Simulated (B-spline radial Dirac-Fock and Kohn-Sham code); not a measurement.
## Bh: non-radiative channels of the N2 vacancy

System: neutral bohrium, [Rn] 5f14 6d5 7s2 (predicted ground configuration).

Model: one-electron (LDA, Dirac) transition rates at Dirac-Fock energies. Program: a radial finite-basis atomic code. Kinetic energies are configuration averages from the vacuum level; the two-hole energies are estimated from single-hole states.

```tsv
transition	kinetic energy (eV)	width (meV)	share (%)
N2-N4N6	47.57	578	3.8
N2-N4N7	70.26	3630	23.7
N2-N5N6	139.6	1790	11.6
N2-N4O1	252.9	720	4.7
N2-N4O2	354.3	622	4.0
N2-N5O2	448.9	511	3.3
N2-N4O3	508.7	550	3.6
N2-N4O7	859.6	417	2.7
N2-N6O2	918.2	447	2.9
N2-N7O2	944.6	667	4.3
```

Coster-Kronig rates are the weakest part of this model and often come out 1.5 to 2.5 times too large. Super-Coster-Kronig decay this fast strains the one-particle picture, and such widths tend to come out too large. The listed channels hold 65 % of the non-radiative rate. Summed by principal shells, of 15.3 eV in all: NNO 45.6 %, NNN 43.5 %, NNP 5.3 %, NOO 4.5 %, NOP 0.8 %, NNQ 0.2 %.

Values without a named source are computed, but for edge energies of neutral atoms, which are taken from tables.
